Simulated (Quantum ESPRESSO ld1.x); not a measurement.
Input (ld1.x (Quantum ESPRESSO 7.5)):

```
 &input
    atom='Po',
    iswitch=1,
    rel=1,
    lsd=1,
    dft='SLA-VWN',
    config='1s1 2s2 2p2',
    verbosity='high',
    prefix='ld1',
    max_out_wfc=37,
    file_charge='ld1.rho',
 /
```

Command: `OMP_NUM_THREADS=1 ld1.x < ld1.in > ld1.out`

Standard output:

```
     Program LD1 v.7.5 starts

     --------------------------- All-electron run ----------------------------

     scalar relativistic calculation

     atomic number is 84.00
     dft =SLA-VWN   lsd =1 sic =0 latt =0  beta=0.20 tr2=1.0E-14
     Exchange-correlation= SLA-VWN
                           (   1   2   0   0   0   0   0)
     mesh =2131 r(mesh) = 100.40211 a.u. xmin = -8.00 dx = 0.00800
     1 Ry =  13.60569312 eV, c = 137.03599908

     n l     nl                  e(Ry)          e(Ha)          e(eV)
     1 0     1S 1( 1.00)   -7667.863330188   -3833.931665094-104326.5953796
     2 0     2S 1( 1.00)   -1892.330912444    -946.165456222 -25746.4736819
     2 1     2P 1( 2.00)   -1722.319026284    -861.159513142 -23433.3441315
     1 0     1S 2( 0.00)   -7621.110569505   -3810.555284752-103690.4916651
     2 0     2S 2( 1.00)   -1881.646943991    -940.823471996 -25601.1108858
     2 1     2P 2( 0.00)   -1710.792609687    -855.396304844 -23276.5192445

     final scf error:  1.3E-15 reached in  10 iterations

     Etot =  -15315.494567 Ry,   -7657.747283 Ha, -208377.919103 eV
     Total magnetization:    3.00 Bohr mag.

     Ekin =   18442.868149 Ry,    9221.434074 Ha,  250928.004343 eV
     Encl =  -34096.235475 Ry,  -17048.117738 Ha, -463902.916523 eV
     Eh   =     474.113073 Ry,     237.056537 Ha,    6450.636981 eV
     Exc  =    -136.240314 Ry,     -68.120157 Ha,   -1853.643904 eV

     normalization and overlap integrals

     s(1S/1S) =  1.000000  <r> =   0.0154  <r2> =    0.0003  r(max) =   0.0094
     s(1S/2S) = -0.045153
     s(2S/2S) =  1.000000  <r> =   0.0628  <r2> =    0.0047  r(max) =   0.0536
     s(2P/2P) =  1.000000  <r> =   0.0565  <r2> =    0.0039  r(max) =   0.0442
     s(1S/1S) =  1.000000  <r> =   0.0154  <r2> =    0.0003  r(max) =   0.0094
     s(1S/2S) = -0.044950
     s(2S/2S) =  1.000000  <r> =   0.0630  <r2> =    0.0047  r(max) =   0.0540
     s(2P/2P) =  1.000000  <r> =   0.0568  <r2> =    0.0039  r(max) =   0.0446

     ------------------------ End of All-electron run ------------------------
```

Run on one thread of a shared host, so times are rough (Intel(R) Xeon(R) Processor @ 2.60GHz): 0.35 s of CPU time, 1.3 s wall, 10 iterations on 2131 mesh points.
